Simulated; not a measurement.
A structure relaxed at PBE0-D4/def2-TZVP, charge 0, multiplicity 1:

```xyz
13

C     1.907   -0.014   -1.543
O     1.114    0.092   -0.386
Ga   -0.637   -0.194   -0.377
S    -1.733   -0.791   -2.170
O    -1.480    0.015    1.163
C    -0.804    0.391    2.344
H     2.227    0.978   -1.877
H     1.391   -0.501   -2.381
H     2.801   -0.603   -1.316
H    -2.889   -0.852   -1.486
H    -0.916   -0.396    3.097
H    -1.248    1.309    2.741
H     0.266    0.566    2.190
```

(1) Give its formula and SMILES.

(2) Point group (tolerance 0.08 Å, 0.16 Å for H)?

(3) Summarise the bond lengths by kind.

Answers

(1) C2H7GaO2S, `C[O][Ga]([SH])[O]C`.

(2) C1.

(3) 2 × C–O 1.406 to 1.411 Å; 6 × C–H 1.095 to 1.098 Å; 2 × Ga–O 1.769 to 1.774 Å; 1 × Ga–S 2.185 Å; 1 × H–S 1.345 Å.

Program: an electronic-structure code.

Wall time of a run on this molecule (13 atoms): PBE0-D4/def2-TZVP relaxation, 92 s. It ran on one NVIDIA H100 GPU, with 2 threads of AMD EPYC 7R13. The host and GPU were shared, so the time is rough. The program was a development build.
